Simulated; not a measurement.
PBE against CCSD(T) for LaH3, multiplicity 1. Each level is taken at its own relaxed geometries (where no basis is named, def2-TZVP with def2 ECPs; no orbitals frozen; DFT functionals carry a dispersion term only where D3 is named).

The structure compared is the lowest at CCSD(T) among those that both levels reach and that pass the checks made (modes over 15 cm⁻¹, clear bonding, no singlet with degenerate open orbitals and, where defined, T1 under 0.022 for singlets or 0.03 for open shells and <S²> within 0.1 of the pure value). Its geometry at PBE:

```xyz
4

La     0.0000     0.0000     0.5530
H      1.9875     0.0000    -0.1844
H     -0.9938     1.7212    -0.1843
H     -0.9938    -1.7212    -0.1843
```
Charge 0, spin multiplicity 1.

| quantity | HF | PBE | MP2 | CCSD(T) |
|---|---|---|---|---|
| D3h saddle (trigonal planar; mode on H atoms) above the C3v minimum (kcal/mol) | 0.4 | 2.9 | 1.6 | … |
| mean La–H bond (Å) | 2.165 | 2.120 | 2.119 | … |
| highest mode (cm⁻¹) | 1425 | 1398 | 1458 | … |
| harmonic zero-point energy (kcal/mol) | 7.70 | 7.69 | 7.98 | … |

### Question
Estimate the withheld CCSD(T) values from the levels shown.

### Answer

- D3h saddle (trigonal planar; mode on H atoms) above the C3v minimum (kcal/mol), CCSD(T): 1.8
- mean La–H bond (Å), CCSD(T): 2.125
- highest mode (cm⁻¹), CCSD(T): 1433
- harmonic zero-point energy (kcal/mol), CCSD(T): 7.83

PBE − CCSD(T): D3h saddle (trigonal planar; mode on H atoms) above the C3v minimum (kcal/mol) +1.0; mean La–H bond (Å) -0.006; highest mode (cm⁻¹) -35; harmonic zero-point energy (kcal/mol) -0.14.

Energy differences are electronic, without zero-point terms. The ab initio and DFT runs are restricted. Only some starts were tried; other isomers or loose complexes may lie lower. Modes are matched by rank, not by symmetry. 

CCSD(T) is a level with limits of its own, so these are differences from it and not errors. Differences are taken before rounding.
Like structures have the same bonds, angles within 12° and torsions within 30°; open shells and d-metal species must also agree within 0.045 Å and 12 % in the top mode, and such a diatomic may not be both longer by over 0.015 Å and stiffer by over 3 % at one level, to screen out the grossest mismatches of electronic state.
Spin–orbit coupling is left out, which matters for heavy atoms.
CCSD(T): Frozen orbitals beyond the core potentials: 0.
Bonds are judged by distance (1.2 times the sum of covalent radii, 1.32 for bridging hydrogen, 1.5 where pieces are held stiffly; atoms across a flat four-ring of two O, N, S or halogen bridges, and doubly bridged s-block atoms, are not joined).
